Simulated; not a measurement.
**Nudged elastic band run: C2H2SSe**

The input (input.yaml):

```yaml
crystal:
  periodic: [false, false, false]
  atoms:
    - { symbol: S, position_ang: [-0.375294, -2.252555, 0.375712] }
    - { symbol: C, position_ang: [-0.357114, -0.702644, -0.009271] }
    - { symbol: C, position_ang: [0.399951, 0.533622, 0.045245] }
    - { symbol: Se, position_ang: [-1.373776, 0.663089, -0.850517] }
    - { symbol: H, position_ang: [1.268373, 0.641582, -0.614009] }
    - { symbol: H, position_ang: [0.47996, 1.052806, 1.00674] }
basis:
  gaussian: { orbitals: def2-SVP }
hamiltonian:
  xc: r2scanh
  dispersion: d4
neb:
  order_check: false
  images: 5
  f_tol: 0.03
  max_iterations: 60
  final_atoms:
    - { symbol: S, position_ang: [-0.45622872, -2.5523059, 0.53226308] }
    - { symbol: C, position_ang: [-0.22550268, -1.01205642, 0.50798116] }
    - { symbol: C, position_ang: [-0.03711445, 0.28903987, 0.46529686] }
    - { symbol: Se, position_ang: [-0.44757405, 1.16057607, -1.18573023] }
    - { symbol: H, position_ang: [0.93277644, 1.18409479, -1.70430957] }
    - { symbol: H, position_ang: [0.27574345, 0.86655159, 1.3383987] }
  initial_path:
    images:
      - { positions_ang: [[-0.375294, -2.252555, 0.375712], [-0.357114, -0.702644, -0.009271], [0.399951, 0.533622, 0.045245], [-1.373776, 0.663089, -0.850517], [1.268373, 0.641582, -0.614009], [0.47996, 1.052806, 1.00674]] }
      - { positions_ang: [[-0.41708195, -2.27669965, 0.41076625], [-0.37974623, -0.75840584, 0.0651624], [0.39554339, 0.47466585, 0.11513385], [-1.16107816, 0.69552657, -0.88640432], [1.18374878, 0.79396024, -0.83334251], [0.42071418, 1.00685284, 1.08258433]] }
      - { positions_ang: [[-0.45886989, -2.3008443, 0.4458205], [-0.40237846, -0.81416768, 0.13959581], [0.39113577, 0.4157097, 0.18502271], [-0.94838033, 0.72796414, -0.92229164], [1.09912456, 0.94633847, -1.05267602], [0.36146835, 0.96089967, 1.15842865]] }
      - { positions_ang: [[-0.50065784, -2.32498895, 0.48087475], [-0.42501069, -0.86992952, 0.21402921], [0.38672816, 0.35675355, 0.25491156], [-0.73568249, 0.76040171, -0.95817896], [1.01450034, 1.09871671, -1.27200954], [0.30222253, 0.91494651, 1.23427298]] }
      - { positions_ang: [[-0.48584813, -2.40076126, 0.49800419], [-0.35850802, -0.91730515, 0.3120132], [0.24544729, 0.33418232, 0.32503999], [-0.63964634, 0.89379316, -1.03402939], [0.98725904, 1.12717607, -1.41610955], [0.29339617, 0.89881487, 1.26898156]] }
      - { positions_ang: [[-0.47103843, -2.47653358, 0.51513363], [-0.29200535, -0.96468079, 0.40999718], [0.10416642, 0.31161109, 0.39516842], [-0.54361019, 1.02718462, -1.10987981], [0.96001774, 1.15563543, -1.56020956], [0.28456981, 0.88268323, 1.30369013]] }
      - { positions_ang: [[-0.45622872, -2.5523059, 0.53226308], [-0.22550268, -1.01205642, 0.50798116], [-0.03711445, 0.28903987, 0.46529686], [-0.44757405, 1.16057607, -1.18573023], [0.93277644, 1.18409479, -1.70430957], [0.27574345, 0.86655159, 1.3383987]] }
```

Command:

```bash
$ dft run input.yaml --threads 2 --pin off --max-ram 3072MiB --backend cpu --events-out ev --progress --plain --runs-dir out
```

Output, in part (warnings, iteration lines, the closing report on the highest movable image, with atoms numbered from 0):

```
NEB end point (image 0): max|allowed force component| = 4.225e-3 eV/Å (the criterion of neb.relax_end_points is 1.000e-2)
NEB end point (image 6): max|allowed force component| = 1.353e-2 eV/Å (the criterion of neb.relax_end_points is 1.000e-2)
NEB iter   1: max|band force component| = 8.644e0 eV/Å  barrier→ = 5.7731 eV  barrier← = 5.5290 eV  Δτ_max = 0.2000 Å  (194 SCF iters)
NEB iter   2: max|band force component| = 4.226e0 eV/Å  barrier→ = 3.2819 eV  barrier← = 3.0378 eV  Δτ_max = 0.2000 Å  (172 SCF iters)
NEB iter   3: max|band force component| = 2.464e0 eV/Å  barrier→ = 2.3862 eV  barrier← = 2.1421 eV  Δτ_max = 0.0970 Å  (161 SCF iters)
NEB iter   4: max|band force component| = 1.206e0 eV/Å  barrier→ = 2.3085 eV  barrier← = 2.0644 eV  Δτ_max = 0.0855 Å  (152 SCF iters)
NEB iter   5: max|band force component| = 1.265e0 eV/Å  barrier→ = 2.1683 eV  barrier← = 1.9242 eV  Δτ_max = 0.0422 Å  (152 SCF iters)
NEB iter   6: max|band force component| = 1.092e0 eV/Å  barrier→ = 2.0642 eV  barrier← = 1.8201 eV  Δτ_max = 0.0426 Å  (155 SCF iters)
NEB iter   7: max|band force component| = 8.318e-1 eV/Å  barrier→ = 1.9689 eV  barrier← = 1.7248 eV  Δτ_max = 0.0841 Å  (150 SCF iters)
NEB iter   8: max|band force component| = 5.245e-1 eV/Å  barrier→ = 1.8238 eV  barrier← = 1.5797 eV  Δτ_max = 0.1665 Å  (160 SCF iters)
NEB iter   9: max|band force component| = 7.473e-1 eV/Å  barrier→ = 1.7389 eV  barrier← = 1.4948 eV  Δτ_max = 0.0430 Å  (170 SCF iters)
NEB iter  10: max|band force component| = 3.101e-1 eV/Å  barrier→ = 1.7003 eV  barrier← = 1.4563 eV  CI = image 3  Δτ_max = 0.0627 Å  (156 SCF iters)
NEB iter  11: max|band force component| = 2.976e-1 eV/Å  barrier→ = 1.6920 eV  barrier← = 1.4479 eV  CI = image 3  Δτ_max = 0.0335 Å  (156 SCF iters)
NEB iter  12: max|band force component| = 8.124e-2 eV/Å  barrier→ = 1.6894 eV  barrier← = 1.4454 eV  CI = image 3  Δτ_max = 0.0194 Å  (159 SCF iters)
NEB iter  13: max|band force component| = 5.825e-2 eV/Å  barrier→ = 1.6889 eV  barrier← = 1.4449 eV  CI = image 3  Δτ_max = 0.0132 Å  (155 SCF iters)
NEB iter  14: max|band force component| = 8.633e-2 eV/Å  barrier→ = 1.6888 eV  barrier← = 1.4447 eV  CI = image 3  Δτ_max = 0.0066 Å  (143 SCF iters)
NEB iter  15: max|band force component| = 2.334e-2 eV/Å  barrier→ = 1.6888 eV  barrier← = 1.4447 eV  CI = image 3  Δτ_max = 0.0000 Å  (262 SCF iters)
Total energy: -78273.24868637 eV, -2876.4888337107 hartree
Atom 0 at    -0.397568    -2.453454     0.456119 Å, force     0.000084     0.000486     0.005143 eV/Å
Atom 1 at    -0.140423    -0.928253     0.380320 Å, force    -0.003415    -0.010724    -0.006416 eV/Å
Atom 2 at     0.107541     0.376032     0.238464 Å, force     0.003855     0.010473     0.001150 eV/Å
Atom 3 at    -0.733622     1.296955    -1.335470 Å, force    -0.001306    -0.000163    -0.001587 eV/Å
Atom 4 at     0.736326     0.658931    -0.856979 Å, force     0.000437     0.003079     0.001659 eV/Å
Atom 5 at     0.469847     0.985688     1.071446 Å, force     0.000344    -0.003150     0.000051 eV/Å
Dipole moment:     0.237632    -0.206812     0.317365 e Å
```

It converged. A vibrational analysis at the climbing image gives one clearly imaginary mode, 725i cm⁻¹: a first-order saddle point. The orbitals stay closed-shell, which can raise the energy where a bond breaks towards radicals; this wasn't checked here.

Final band (atoms are numbered from 1 in the order of the input):

| image | path coordinate (Å) | energy (kcal/mol) | C2–Se4 (Å) | C3–H5 (Å) | Se4–H5 (Å) |
| --- | --- | --- | --- | --- | --- |
| 0 | 0.00 | 0.0 | 1.90 | 1.10 | 2.65 |
| 1 | 0.47 | 17.6 | 2.32 | 1.08 | 2.40 |
| 2 | 0.94 | 34.8 | 2.74 | 1.11 | 2.15 |
| 3 | 1.41 | 38.9 | 2.87 | 1.29 | 1.67 |
| 4 | 1.84 | 26.3 | 2.80 | 1.80 | 1.48 |
| 5 | 2.26 | 9.8 | 2.75 | 2.26 | 1.46 |
| 6 | 2.69 | 5.6 | 2.76 | 2.54 | 1.47 |

Time of the run: 4.3 min on 2 threads of Arm Neoverse V2, with other jobs on the host, peak memory 0.21 GiB.
